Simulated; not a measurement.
Values are calculated unless marked as measured or tabulated.
Yb2+, 68 electrons, occupied as [Xe] 4f14.

Level of theory: scalar-relativistic Kohn-Sham, r2SCAN, spin-polarised, spherical densities, finite nucleus; meta-GGA in the generalised Kohn-Sham scheme; Fermi nuclear charge, rms radius 5.3108 fm (a radial shooting solver on a logarithmic mesh with Libxc functionals).

Energy parts (Ry):
total: -28117.8523
kinetic: 30636.0999
electron-nucleus: -69140.1712
Hartree: 10972.2012
exchange-correlation: -585.9822

Orbitals (lengths in bohr, moments of r in powers of bohr):
orbital  occ.  eigenvalue (Ry)      <r>
1s          2        -4507.460  0.01966
2s          2        -766.3249  0.08332
2p          6        -675.3136  0.07415
3s          2        -174.2025   0.2164
3p          6        -146.6308   0.2160
3d         10        -113.0231   0.1961
4s          2        -35.48066   0.4882
4p          6        -26.39257   0.5183
4d         10        -14.37259   0.5605
4f         14         -1.27700   0.7769
5s          2         -5.22997    1.211
5p          6         -3.16125    1.435
5d          0         -0.93735    2.386
6s          0         -1.04237    3.286

The highest occupied level is 4f at -17.375 eV. The density falls to 0.001 e/bohr^3 at r = 3.27 bohr. Summed over all electrons, <r^2> = 35.86 bohr^2, which gives a Langevin (diamagnetic) susceptibility term of -28.4 x 10^-6 cm^3/mol. For comparison, the ionisation energy in NIST's Atomic Spectra Database is 25.05 eV (semi-empirical). In exact Kohn-Sham theory the highest level is minus the ionisation energy, but local and semilocal functionals leave it too shallow, through self-interaction and a potential that decays too fast; potentials with the right tail come closer. The electron density at the nucleus is 1.085e+06 e/bohr^3 (large components only).

Cost: the run behind this took 0.23 s (wall time) on one thread (processor not recorded).
